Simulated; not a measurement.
Program: an electronic-structure code.

The input (input.yaml):

```yaml
accuracy: low
crystal:
  lattice:
    - [7.877294, 0.0, 0.0]
    - [0.0, 7.877294, 0.0]
    - [0.0, 0.0, 7.877294]
  atoms:
    - { symbol: O, position: [0.50892871, 0.2903821, 0.74785296], spin: 1.0 }
    - { symbol: O, position: [0.5109437, 0.13557121, 0.78605056], spin: 1.0 }
    - { symbol: O, position: [0.20286069, 0.20638624, 0.46757426], spin: 1.0 }
    - { symbol: O, position: [0.23288119, 0.28223373, 0.59867544], spin: 1.0 }
    - { symbol: O, position: [0.37514975, 0.87904767, 0.18805719], spin: 1.0 }
    - { symbol: O, position: [0.48251947, 0.93972231, 0.10274961], spin: 1.0 }
    - { symbol: O, position: [0.81471743, 0.54404601, 0.67683641], spin: 1.0 }
    - { symbol: O, position: [0.76344063, 0.42734868, 0.59537676], spin: 1.0 }
    - { symbol: O, position: [-0.25975867, 0.1740547, 0.27141082], spin: 1.0 }
    - { symbol: O, position: [-0.11308487, 0.167963, 0.3273169], spin: 1.0 }
    - { symbol: O, position: [0.82928708, 0.5915768, 0.19441476], spin: 1.0 }
    - { symbol: O, position: [0.80866253, 0.71808691, 0.11453454], spin: 1.0 }
    - { symbol: O, position: [0.68953433, 0.79098672, 0.46873924], spin: 1.0 }
    - { symbol: O, position: [0.78278671, 0.8677938, 0.55843434], spin: 1.0 }
    - { symbol: O, position: [0.19953866, 0.63865043, -0.02237628], spin: 1.0 }
    - { symbol: O, position: [0.13344799, 0.53589203, -0.11050779], spin: 1.0 }
magnetization:
  spin_polarized: true
basis:
  ecutwfc: 420.0
kpoints:
  mp_grid: { grid: [1, 1, 1] }
hamiltonian:
  xc: lda
scf:
  occupations: { method: fermi_dirac, width: 0.02 }
  lower_state_search: "off"
  max_iter: 98
md:
  timestep: 1
  n_steps: 25
  ensemble: nve
  temperature: 700.0
  initial_velocities: maxwell_boltzmann
  seed: 454859
  masses: [{ species: O, mass: 0.0 }]
```

Launched with:

```bash
$ dft run input.yaml --threads 1 --pin off --max-ram 3072MiB --backend cpu --events-out ev --progress --plain --runs-dir out
```

Does this input run?

The input was rejected before any iteration.

```
Error: invalid value for `md.masses[].mass`: must be finite and > 0; got 0 u
```

The LDA dynamics run behind this (16 atoms in its input) lasted 0.02 s of wall time on one thread of AMD EPYC 9R45 (Zen 5). The host was shared, so the time is rough. The program was a development build.
